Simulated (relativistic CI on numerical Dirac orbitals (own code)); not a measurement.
## Slater and spin-orbit integrals, Fr LXXXIII

Method of calculation: Dirac-Coulomb-Breit CI, separate exchange-only KLI orbitals for each configuration, a model potential for QED, unscaled Slater integrals (own radial code, finite nucleus).

Slater integrals F^k, G^k are unscaled and averaged over j, outside the closed core 1s2; ζ comes from projecting the Hamiltonian with its Breit term on Σ l·s of the shell.

- 2s2 2p: ζ(2p) = 1.6799e+07 cm⁻¹; <r>(2p) = 0.05394, <r^2>(2p) = 0.003575 (bohr units).
- 2s 2p2: F^2(2p,2p) = 1.7162e+06, G^1(2s,2p) = 1.8789e+06, ζ(2p) = 1.6776e+07 cm⁻¹; <r>(2s) = 0.05939, <r^2>(2s) = 0.00423, <r>(2p) = 0.05396, <r^2>(2p) = 0.003577 (bohr units).
- 2p3: F^2(2p,2p) = 1.7147e+06, ζ(2p) = 1.6753e+07 cm⁻¹; <r>(2p) = 0.054, <r^2>(2p) = 0.003583 (bohr units).

Averages of the first 10 configurations, taken without configuration mixing, which lowers the lowest level and can move excited configurations by several eV; other configurations of the list can lie among them:

```
Configuration  Parity  States  Average energy above the lowest level (eV)
       2s2 2p     odd       6                                      2086.5
       2s 2p2    even      30                                      4497.9
          2p3     odd      20                                      6987.5
       2s2 3s    even       2                                     15693.0
       2p2 3s    even      30                                     20512.3
       2s2 3p     odd       6                                     16423.5
       2p2 3p     odd      90                                     21225.9
       2p2 3d    even     150                                     21740.5
       2s2 3d    even      10                                     16937.2
     2s 2p 3s     odd      24                                     18063.4
```

The run behind this took 0.52 s of wall time on one thread (processor not recorded).
